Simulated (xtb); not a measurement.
xtb input (GFN1-xTB):

```bash
xtb mol.xyz --gfn 1 --opt tight --chrg 0 --uhf 1
```
mol.xyz:
```
2

Ge    -0.00000000    -0.00000000    -1.59327959
I      0.00000000     0.00000000     0.96198013
```

Output:

```
-----------------------------------------------------------
     |                   =====================                   |
     |                           x T B                           |
     |                   =====================                   |
     |                         S. Grimme                         |
     |          Mulliken Center for Theoretical Chemistry        |
     |                    University of Bonn                     |
      -----------------------------------------------------------

   xtb is free software: you can redistribute it and/or modify it under
   the terms of the GNU Lesser General Public License as published by
   the Free Software Foundation, either version 3 of the License, or
   (at your option) any later version.

   xtb is distributed in the hope that it will be useful,
   but WITHOUT ANY WARRANTY; without even the implied warranty of
   MERCHANTABILITY or FITNESS FOR A PARTICULAR PURPOSE.  See the
   GNU Lesser General Public License for more details.

   Cite this work as:
   * C. Bannwarth, E. Caldeweyher, S. Ehlert, A. Hansen, P. Pracht,
     J. Seibert, S. Spicher, S. Grimme, WIREs Comput. Mol. Sci., 2020, 11,
     e01493. DOI: 10.1002/wcms.1493

   for GFN2-xTB:
   * C. Bannwarth, S. Ehlert and S. Grimme., J. Chem. Theory Comput., 2019,
     15, 1652-1671. DOI: 10.1021/acs.jctc.8b01176
   for GFN1-xTB:
   * S. Grimme, C. Bannwarth, P. Shushkov, J. Chem. Theory Comput., 2017,
     13, 1989-2009. DOI: 10.1021/acs.jctc.7b00118
   for GFN0-xTB:
   * P. Pracht, E. Caldeweyher, S. Ehlert, S. Grimme, ChemRxiv, 2019, preprint.
     DOI: 10.26434/chemrxiv.8326202.v1
   for GFN-FF:
   * S. Spicher and S. Grimme, Angew. Chem. Int. Ed., 2020, 59, 15665-15673.
     DOI: 10.1002/anie.202004239

   for ALPB and GBSA implicit solvation:
   * S. Ehlert, M. Stahn, S. Spicher, S. Grimme, J. Chem. Theory Comput.,
     2021, 17, 4250-4261. DOI: 10.1021/acs.jctc.1c00471

   for ddCOSMO and CPCM-X implicit solvation:
   * M. Stahn, S. Ehlert, S. Grimme, J. Phys. Chem. A,
     2023, XX, XXXX-XXXX. DOI: 10.1021/acs.jpca.3c04382

   for DFT-D4:
   * E. Caldeweyher, C. Bannwarth and S. Grimme, J. Chem. Phys., 2017,
     147, 034112. DOI: 10.1063/1.4993215
   * E. Caldeweyher, S. Ehlert, A. Hansen, H. Neugebauer, S. Spicher,
     C. Bannwarth and S. Grimme, J. Chem. Phys., 2019, 150, 154122.
     DOI: 10.1063/1.5090222
   * E. Caldeweyher, J.-M. Mewes, S. Ehlert and S. Grimme, Phys. Chem. Chem. Phys.
     2020, 22, 8499-8512. DOI: 10.1039/D0CP00502A

   for sTDA-xTB:
   * S. Grimme and C. Bannwarth, J. Chem. Phys., 2016, 145, 054103.
     DOI: 10.1063/1.4959605

   in the mass-spec context:
   * V. Asgeirsson, C. Bauer and S. Grimme, Chem. Sci., 2017, 8, 4879.
[...]
      -------------------------------------------------------------
                  HL-Gap            0.0000000 Eh            0.0000 eV
             Fermi-level           -0.3071000 Eh           -8.3566 eV

 SCC (total)                   0 d,  0 h,  0 min,  0.002 sec
 SCC setup                      ...        0 min,  0.000 sec (  2.553%)
 Dispersion                     ...        0 min,  0.000 sec (  0.429%)
 classical contributions        ...        0 min,  0.000 sec (  0.189%)
 integral evaluation            ...        0 min,  0.001 sec ( 42.698%)
 iterations                     ...        0 min,  0.000 sec ( 10.924%)
 molecular gradient             ...        0 min,  0.001 sec ( 39.419%)
 printout                       ...        0 min,  0.000 sec (  3.334%)

         :::::::::::::::::::::::::::::::::::::::::::::::::::::
         ::                     SUMMARY                     ::
         :::::::::::::::::::::::::::::::::::::::::::::::::::::
         :: total energy              -5.597975627702 Eh    ::
         :: gradient norm              0.000233723013 Eh/a0 ::
         :: HOMO-LUMO gap              0.000000000000 eV    ::
         ::.................................................::
         :: SCC energy                -5.608442155636 Eh    ::
         :: -> electrostatic           0.000676681334 Eh    ::
         :: repulsion energy           0.010979240501 Eh    ::
         :: dispersion energy         -0.000512712567 Eh    ::
         :: halogen bond corr.         0.000000000000 Eh    ::
         :: add. restraining           0.000000000000 Eh    ::
         :: total charge              -0.000000000000 e     ::
         :::::::::::::::::::::::::::::::::::::::::::::::::::::

           -------------------------------------------------
          |                Property Printout                |
           -------------------------------------------------

    * Orbital Energies and Occupations

         #    Occupation            Energy/Eh            Energy/eV
      -------------------------------------------------------------
         1        2.0000           -0.8611041             -23.4318
         2        2.0000           -0.4908500             -13.3567
         3        2.0000           -0.4169109             -11.3447
         4        2.0000           -0.4169109             -11.3447
         5        2.0000           -0.3848279             -10.4717
         6        0.5000           -0.2811907              -7.6516 (HOMO)
         7        0.5000           -0.2811907              -7.6516 (LUMO)
         8                         -0.1604684              -4.3666
         9                         -0.0993094              -2.7023
        10                         -0.0993094              -2.7023
        11                         -0.0429171              -1.1678
        12                         -0.0429171              -1.1678
        13                         -0.0280226              -0.7625
        14                         -0.0280226              -0.7625
        15                          0.0568331               1.5465
        16                          0.0901654               2.4535
        17                          0.0901654               2.4535
        18                          0.3189460               8.6790
      -------------------------------------------------------------
                  HL-Gap            0.0000000 Eh            0.0000 eV
             Fermi-level           -0.3071000 Eh           -8.3566 eV

  Mulliken/CM5 charges         n(s)   n(p)   n(d)
     1Ge    0.06073  0.01968   1.833  1.869  0.237
     2I    -0.06073 -0.01968   2.040  4.958  0.063

Wiberg/Mayer (AO) data.
largest (>0.10) Wiberg bond orders for each atom

 ---------------------------------------------------------------------------
     #   Z sym  total        # sym  WBO       # sym  WBO       # sym  WBO
 ---------------------------------------------------------------------------
     1  32 Ge   1.614 --     2 I    1.614
     2  53 I    1.614 --     1 Ge   1.614
 ---------------------------------------------------------------------------

Topologies differ in total number of bonds
Writing topology from bond orders to xtbtopo.mol

 dipole moment from electron density (au)
     X       Y       Z
   0.0000   0.0000  -0.1712  total (Debye):    0.435

           -------------------------------------------------
          |                Geometry Summary                 |
           -------------------------------------------------

      molecular mass/u    :      199.5320221
   center of mass at/Å    :        0.0000000       0.0000000       0.0216936
  moments of inertia/u·Å² :        0.0000000E+00   0.2841613E+03   0.2841613E+03
rotational constants/cm⁻¹ :             Infinity   0.5932418E-01   0.5932418E-01

 * 1 selected distances

     #   Z          #   Z                                           value/Å
     0   0          0   0                                         0.0000000 (max)
Note: The following floating-point exceptions are signalling: IEEE_DIVIDE_BY_ZERO IEEE_UNDERFLOW_FLAG IEEE_DENORMAL
normal termination of xtb

 * 0 distinct bonds (by element types)

   Z      Z             #   av. dist./Å        max./Å        min./Å

optimized geometry written to: xtbopt.xyz

           -------------------------------------------------
          | TOTAL ENERGY               -5.597975627702 Eh   |
          | GRADIENT NORM               0.000233723013 Eh/α |
          | HOMO-LUMO GAP               0.000000000000 eV   |
           -------------------------------------------------

------------------------------------------------------------------------
------------------------------------------------------------------------
 total:
 SCF:
 ANC optimizer:
```
